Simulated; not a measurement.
All-electron atom: the praseodymium ion Pr+ in [Kr] 4d10 4f3 5s1 5p6 6s1 5d1 (not the ground configuration). Calculated with a radial shooting solver on a logarithmic mesh with Libxc functionals: scalar-relativistic Kohn-Sham, exchange-only LDA, spin-polarised, spherical densities, finite nucleus; open shells are filled with parallel spins first (spin-orbit coupling, left out, can overturn this in heavy ions); Fermi nuclear charge, rms radius 4.8919 fm.

Normalised radial functions P(r) = r R(r), r in bohr:

| r | 5s up | 5d up |
|---|---|---|
| 0.001821 | 0.0588 | 0.0000 |
| 0.002467 | 0.0741 | 0.0000 |
| 0.003344 | 0.0919 | 0.0000 |
| 0.004532 | 0.1115 | 0.0001 |
| 0.006142 | 0.1309 | 0.0002 |
| 0.008324 | 0.1464 | 0.0005 |
| 0.01128 | 0.1518 | 0.0012 |
| 0.01529 | 0.1384 | 0.0027 |
| 0.02072 | 0.0959 | 0.0058 |
| 0.02808 | 0.0173 | 0.0124 |
| 0.03806 | -0.0916 | 0.0252 |
| 0.05158 | -0.1994 | 0.0482 |
| 0.06991 | -0.2435 | 0.0847 |
| 0.09474 | -0.1529 | 0.1327 |
| 0.1294 | 0.0869 | 0.1773 |
| 0.1754 | 0.3205 | 0.1803 |
| 0.2377 | 0.3027 | 0.1018 |
| 0.3222 | -0.0665 | -0.0632 |
| 0.4367 | -0.4767 | -0.2375 |
| 0.5918 | -0.4127 | -0.2821 |
| 0.8021 | 0.2026 | -0.1134 |
| 1.087 | 0.8294 | 0.2043 |
| 1.473 | 0.9491 | 0.5059 |
| 1.997 | 0.6166 | 0.6473 |
| 2.706 | 0.2426 | 0.5986 |
| 3.667 | 0.0551 | 0.4262 |
| 4.97 | 0.0063 | 0.2251 |
| 6.736 | 0.0003 | 0.0795 |
| 9.129 | 0.0000 | 0.0165 |
| 12.37 | 0.0000 | 0.0017 |

5s up: eigenvalue -47.590 eV, 4 radial nodes at r = 0.0296, 0.117, 0.309, 0.737 bohr, <r> = 1.49 bohr, 90 % of the charge inside 2.14 bohr. 5d up: eigenvalue -8.527 eV, 2 radial nodes at r = 0.290, 0.902 bohr, <r> = 2.72 bohr, 90 % of the charge inside 4.23 bohr.

Time and hardware: the calculation behind this took 0.25 s on one thread (processor not recorded).
